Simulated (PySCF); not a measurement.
Compound: C3H7FSi.
Geometry (PBE0-D3(BJ)/def2-SVP, Å), atoms numbered from 1 in this order:
```xyz
12
C3H7FSi angstrom
C      1.3460   -0.3963    0.6049
C      0.3720    0.0225   -0.4735
Si    -1.0342    1.2146   -0.1029
C     -1.0108   -0.6288   -0.4785
F     -1.2420   -1.5430    0.5092
H      0.8747   -0.4132    1.5984
H      2.1999    0.2952    0.6493
H      1.7351   -1.4100    0.4141
H      0.8197    0.0825   -1.4747
H     -1.2026    1.6155    1.3149
H     -1.5149    2.1765   -1.1269
H     -1.3633   -1.0012   -1.4500
```

The closed-shell ground state was solved at several levels (PySCF, density fitting, gas phase, non-relativistic).

```
        level  basis functions  HOMO (eV)  LUMO (eV)  gap (eV)  dipole (D)
 PBE/pcSseg-2              285      -5.60      -0.86      4.74        1.56
PBE0/pcSseg-1              127      -6.77       0.20      6.97        1.69
```

Problem. What might CAM-B3LYP/def2-SVPD (163 basis functions) give for the same quantities?

Solution. HOMO -8.11 eV, LUMO 0.96 eV, gap 9.07 eV, dipole 1.88 D.

Problem. Over all these levels, which gives the widest orbital gap and which the narrowest?

Solution. CAM-B3LYP/def2-SVPD (range-separated hybrid) has the widest, 9.07 eV, and PBE/pcSseg-2 (GGA) the narrowest, 4.74 eV. Functional and basis both differ between the two, so the spread mixes both effects.

Problem. How far do the dipole and the HOMO energy spread over the levels?

Solution. The dipole runs from 1.56 to 1.88 D (mean 1.71 D) and the HOMO from -8.11 to -5.60 eV.

Wall times with 12 atoms in the input: PBE0/pcSseg-1 NMR shielding, 9.1 s; TDDFT CAM-B3LYP/def2-SVPD, 32 s; PBE/pcSseg-2 NMR shielding, 46 s. They ran on one thread (processor not recorded). This isn't a like-for-like benchmark.
